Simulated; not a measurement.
Reactions of Cl3HSZr (`[SH][Zr]([Cl])([Cl])[Cl]`).

Program: an electronic-structure code. Geometries: PBE0-D4/def2-TZVP. ΔE: electronic, gas phase. CBS: MP2 limit from def2 TZ/QZ plus the TZ coupled-cluster correction, frozen cores. This one scheme is used for every species. def2 core potentials past Kr. For Br, Ge, I, Mo, Zr outer-core shells are correlated without core-valence functions, which leaves a few kJ/mol of doubt a bond. Scalar relativity is left out up to krypton. One conformer a species, not always the lowest.

```
                                                                                                             reaction  MP2/CBS(def2) (kJ/mol)  CCSD(T)/CBS(def2) (kJ/mol)
                              `[SH][Zr]([Cl])([Cl])[Cl]` + `OC[SiH](O)F` → `[OH][Zr]([Cl])([Cl])[Cl]` + `O[SiH](F)CS`                    -106                        -103
                                   `[SH][Zr]([Cl])([Cl])[Cl]` + `CCB(S)Br` → `[SH][Zr]([SH])([Cl])[Cl]` + `CCB(Cl)Br`                      55                          56
                                              `[SH][Zr]([Cl])([Cl])[Cl]` + CH₃NH₂ → `C[NH][Zr]([Cl])([Cl])[Cl]` + H₂S                      11                           9
                        `[SH][Zr]([Cl])([Cl])[Cl]` + `C[NH][GeH2][F]` → `C[NH][Zr]([Cl])([Cl])[Cl]` + `[F][GeH2][SH]`                     -15                         -17
                                                   `[SH][Zr]([Cl])([Cl])[Cl]` + H–F → `[F][Zr]([SH])([Cl])[Cl]` + HCl                       0                          -9
`[SH][Zr]([Cl])([Cl])[Cl]` + `[CH3][Mo](=[NH])(=[NH])[F]` → `[F][Zr]([SH])([Cl])[Cl]` + `[CH3][Mo](=[NH])(=[NH])[Cl]`                     -45                         -32
                `[SH][Zr]([Cl])([Cl])[Cl]` + `[Cl][Al]([Br])[Br]` → `[Cl][Zr]([Cl])([Cl])[Br]` + `[SH][Al]([Cl])[Br]`                     -26                         -26
                               `[SH][Zr]([Cl])([Cl])[Cl]` + `C[SiH](O)P` → `[CH3][Zr]([Cl])([Cl])[Cl]` + `O[SiH](P)S`                      67                          64
                                                    `[SH][Zr]([Cl])([Cl])[Cl]` + HI → `[Cl][Zr]([Cl])([Cl])[I]` + H₂S                     -68                         -60
                                                  `[SH][Zr]([Cl])([Cl])[Cl]` + HCl → `[Cl][Zr]([Cl])([Cl])[Cl]` + H₂S                     -64                         -65
```

Largest T1 diagnostic: 0.022, for `[CH3][Mo](=[NH])(=[NH])[F]`.

Wall times of runs on species here (2 to 11 atoms): PBE0-D4/def2-TZVP relaxation (26 runs), 0.6 s to 2.6 min each on 2 to 4 threads, plus one NVIDIA H100 GPU for one of the runs; PBE0-D4/def2-TZVP vibrational analysis (24 runs), 1.2 s to 5 min each on 2 to 4 threads, plus one NVIDIA H100 GPU for one of the runs. They ran on various AMD EPYC, Arm Neoverse and Intel Xeon processors (where recorded). Some hosts and some GPUs were shared with other jobs. The program was a development build.
